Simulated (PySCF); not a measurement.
PySCF input for Ga2(mu-H)2(F)4 (F₄Ga₂H₂), SMILES [GaH]([F])[F].[F][GaH][F] (of the two monomers; the molecule is their bridged dimer), neutral, multiplicity 1, IEF-PCM-B3LYP/def2-SVP. Geometry optimised at TPSSh-D3(BJ)/def2-SVP. The isomer is the one that the SMILES or the coordinates give; other isomers of the formula were not compared.

```python
import numpy as np
from pyscf import gto, scf, dft
from pyscf.solvent import pcm

mol = gto.M(
    atom='''
    Ga   -0.42237711    1.42421344    0.00000000
    Ga    0.42237711   -1.42421344    0.00000000
    H     1.89418959   -1.86208479    0.00000000
    F     1.02447106    2.40507324    0.00000000
    F     0.00000000    0.00000000    1.23393579
    H    -1.89418959    1.86208479    0.00000000
    F     0.00000000    0.00000000   -1.23393579
    F    -1.02447106   -2.40507324    0.00000000
    ''',
    basis='def2-SVP',
    charge=0,
    spin=0,
    max_memory=1600,
    verbose=3,
)
mf = dft.RKS(mol, xc='b3lyp').density_fit(auxbasis='def2-universal-jkfit')
mf.grids.level = 3
mf.conv_tol = 1e-9
mf.max_cycle = 100
mf.kernel()
res = {}
for name, eps in {'water': 78.355, 'acetone': 20.493, '1-octanol': 9.8629}.items():
    s = mf.PCM()
    s.with_solvent.method, s.with_solvent.eps, s.with_solvent.lebedev_order = 'IEF-PCM', eps, 29
    s.kernel(mf.make_rdm1())
    res[name] = (s.e_tot, eps, s.dip_moment(), s.mo_energy, s.converged)
    print(f'{name}: electrostatic solvation free energy {(s.e_tot - mf.e_tot) * 627.509474:.3f} kcal/mol')
```

Output:

```
converged SCF energy = -4249.78965326284

WARN: PCM is an experimental feature. It is still in testing.
Features and APIs may be changed in the future.

converged SCF energy = -4249.80209001024
Dipole moment(X, Y, Z, Debye): -0.00000, -0.00000,  0.00000
water: electrostatic solvation free energy -7.804 kcal/mol

WARN: PCM is an experimental feature. It is still in testing.
Features and APIs may be changed in the future.

converged SCF energy = -4249.8014158701
Dipole moment(X, Y, Z, Debye): -0.00000, -0.00000, -0.00000
acetone: electrostatic solvation free energy -7.381 kcal/mol

WARN: PCM is an experimental feature. It is still in testing.
Features and APIs may be changed in the future.

converged SCF energy = -4249.8004759682
Dipole moment(X, Y, Z, Debye): -0.00000, -0.00000, -0.00000
1-octanol: electrostatic solvation free energy -6.791 kcal/mol
```

The run converged.
